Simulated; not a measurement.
Spin polarisation of the 4f2 shell in the cerium ion Ce2+. Start: [Xe] 4f(up 1, down 1); electrons of 4f are moved from spin down to spin up, other shells keep equal spins. All-electron calculation, non-relativistic Kohn-Sham, r2SCAN, spin-polarised, spherical densities, point nucleus; meta-GGA in the generalised Kohn-Sham scheme. Program: a radial shooting solver on a logarithmic mesh with Libxc functionals. Estimate the energy gained and the exchange splitting at a moment of 2 Bohr magnetons.

Answer. At moment 2 the spin-polarisation energy is -0.893 eV and the 4f exchange splitting 1.786 eV, that is 0.893 eV per Bohr magneton; E = -I m^2/4 would give I = 0.893 eV.

Timing: of two timed runs behind this, the shorter took 0.26 s of wall time and the longer 0.27 s, on one thread (processor not recorded).
